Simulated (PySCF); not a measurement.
PySCF input (BP86/def2-SVP):

```python
from pyscf import gto, dft

mol = gto.M(
    atom='''
    C    -1.30140524   -1.18480293    0.04320733
    I     0.21068024    0.19180387   -0.00699469
    H    -1.68009966   -1.49242257    1.00329335
    H    -1.67752164   -1.56436514   -0.89181858
    ''',
    basis='def2-svp',
    ecp='def2-svp',
    charge=0,
    spin=1,
    verbose=4,
)

mf = dft.UKS(mol, xc='bp86')
mf.grids.level = 3
mf.conv_tol = 1e-9
mf.max_cycle = 100
mf.max_memory = 1500
mf.kernel()
if not mf.converged:
    mf = mf.newton()
    mf.kernel(mf.make_rdm1())
mo, _, stable, _ = mf.stability(return_status=True)
if not stable:
    mf.kernel(mf.make_rdm1(mo, mf.mo_occ))
    stable = mf.stability(return_status=True)[2]
mf.dip_moment()
```

From the last part of the output:

```
pruning grids: <function nwchem_prune>
grids dens level: 3
symmetrized grids: False
atomic radii adjust function: <function treutler_atomic_radii_adjust>
small_rho_cutoff = 0
Set gradient conv threshold to 3.16228e-05
tot grids = 55696
init E= -306.168398213669
  alpha nocc = 17  HOMO = -0.708881101616489  LUMO = -0.666357830806032
  beta  nocc = 16  HOMO = -0.834740598305835  LUMO = -0.708881101616491

WARN: HOMO -0.708881101616489 >= LUMO -0.708881101616491

cycle= 1 E= -334.810769296297  delta_E= -28.6  |g|= 2.37  |ddm|= 6.19
  alpha nocc = 17  HOMO = -0.008657544474163  LUMO = 0.145282211803481
  beta  nocc = 16  HOMO = -0.0245225048508253  LUMO = 0.00595415286675305
  HOMO = -0.00865754447416  LUMO = 0.00595415286675  gap/eV = 0.39760
cycle= 2 E= -328.235931914838  delta_E= 6.57  |g|= 3.12  |ddm|= 12.7
  alpha nocc = 17  HOMO = 0.0204367497293596  LUMO = 0.0679372275705177
  beta  nocc = 16  HOMO = -0.0761629343942509  LUMO = 0.0531060105392047
  HOMO = 0.0204367497294  LUMO = 0.0531060105392  gap/eV = 0.88898
cycle= 3 E= -335.79667841765  delta_E= -7.56  |g|= 1.14  |ddm|= 12.1
  alpha nocc = 17  HOMO = -0.240984095212465  LUMO = -0.0819470890566834
  beta  nocc = 16  HOMO = -0.247987659379138  LUMO = -0.229184580278963
  HOMO = -0.240984095212  LUMO = -0.229184580279  gap/eV = 0.32108
cycle= 4 E= -336.304076071543  delta_E= -0.507  |g|= 1.05  |ddm|= 4.37
  alpha nocc = 17  HOMO = -0.146429792625458  LUMO = -0.00988050152303899
  beta  nocc = 16  HOMO = -0.210075719145356  LUMO = -0.130572866414115
  HOMO = -0.146429792625  LUMO = -0.130572866414  gap/eV = 0.43149
cycle= 5 E= -337.022201508601  delta_E= -0.718  |g|= 0.149  |ddm|= 1.04
  alpha nocc = 17  HOMO = -0.178115052730924  LUMO = -0.0522202150698572
  beta  nocc = 16  HOMO = -0.249990602129417  LUMO = -0.127777467553077
  HOMO = -0.178115052731  LUMO = -0.127777467553  gap/eV = 1.36976
cycle= 6 E= -337.038012215352  delta_E= -0.0158  |g|= 0.0575  |ddm|= 0.339
  alpha nocc = 17  HOMO = -0.177117865039795  LUMO = -0.0412086860771517
  beta  nocc = 16  HOMO = -0.237663973204807  LUMO = -0.114833708935874
  HOMO = -0.17711786504  LUMO = -0.114833708936  gap/eV = 1.69484
cycle= 7 E= -337.040586852263  delta_E= -0.00257  |g|= 0.00927  |ddm|= 0.106
  alpha nocc = 17  HOMO = -0.180635746125297  LUMO = -0.0423936417864397
  beta  nocc = 16  HOMO = -0.238402524579303  LUMO = -0.114216375822698
  HOMO = -0.180635746125  LUMO = -0.114216375823  gap/eV = 1.80736
cycle= 8 E= -337.040632221121  delta_E= -4.54e-05  |g|= 0.00553  |ddm|= 0.0176
  alpha nocc = 17  HOMO = -0.180954962913981  LUMO = -0.0422819797584495
  beta  nocc = 16  HOMO = -0.238151500303834  LUMO = -0.113897719922949
  HOMO = -0.180954962914  LUMO = -0.113897719923  gap/eV = 1.82472
cycle= 9 E= -337.040654796929  delta_E= -2.26e-05  |g|= 0.00083  |ddm|= 0.00856
  alpha nocc = 17  HOMO = -0.180793158737572  LUMO = -0.0421036962814245
  beta  nocc = 16  HOMO = -0.23804591098869  LUMO = -0.113678980848137
  HOMO = -0.180793158738  LUMO = -0.113678980848  gap/eV = 1.82627
cycle= 10 E= -337.040655319639  delta_E= -5.23e-07  |g|= 0.000212  |ddm|= 0.00147
  alpha nocc = 17  HOMO = -0.180831255998031  LUMO = -0.0421103796948454
  beta  nocc = 16  HOMO = -0.238055305568938  LUMO = -0.113699529554728
  HOMO = -0.180831255998  LUMO = -0.113699529555  gap/eV = 1.82675
cycle= 11 E= -337.040655361862  delta_E= -4.22e-08  |g|= 3.8e-05  |ddm|= 0.00038
  alpha nocc = 17  HOMO = -0.180832459592693  LUMO = -0.0421075189882725
  beta  nocc = 16  HOMO = -0.238053105479683  LUMO = -0.113695597116031
  HOMO = -0.180832459593  LUMO = -0.113695597116  gap/eV = 1.82689
cycle= 12 E= -337.040655362903  delta_E= -1.04e-09  |g|= 3.63e-06  |ddm|= 7.12e-05
  alpha nocc = 17  HOMO = -0.180833010056009  LUMO = -0.0421073340134921
  beta  nocc = 16  HOMO = -0.238053154586641  LUMO = -0.113695647950724
  HOMO = -0.180833010056  LUMO = -0.113695647951  gap/eV = 1.82690
cycle= 13 E= -337.040655362914  delta_E= -1.16e-11  |g|= 6.41e-07  |ddm|= 7.43e-06
  alpha nocc = 17  HOMO = -0.180833023351209  LUMO = -0.0421073922117632
  beta  nocc = 16  HOMO = -0.238053185796389  LUMO = -0.113695632238805
  HOMO = -0.180833023351  LUMO = -0.113695632239  gap/eV = 1.82690
Extra cycle  E= -337.040655362915  delta_E= -5.12e-13  |g|= 3.2e-07  |ddm|= 1.45e-06
converged SCF energy = -337.040655362915  <S^2> = 0.75350629  2S+1 = 2.0035032
uhf_internal: lowest eigs of H = [0.24733382 0.24797078 0.31472814]
<class 'pyscf.dft.uks.UKS'> wavefunction is stable in the internal stability analysis
Dipole moment(X, Y, Z, Debye): -0.33998, -0.30952,  0.01129
```

The geometry given is a B3LYP-D3(BJ)/def2-TZVP minimum.
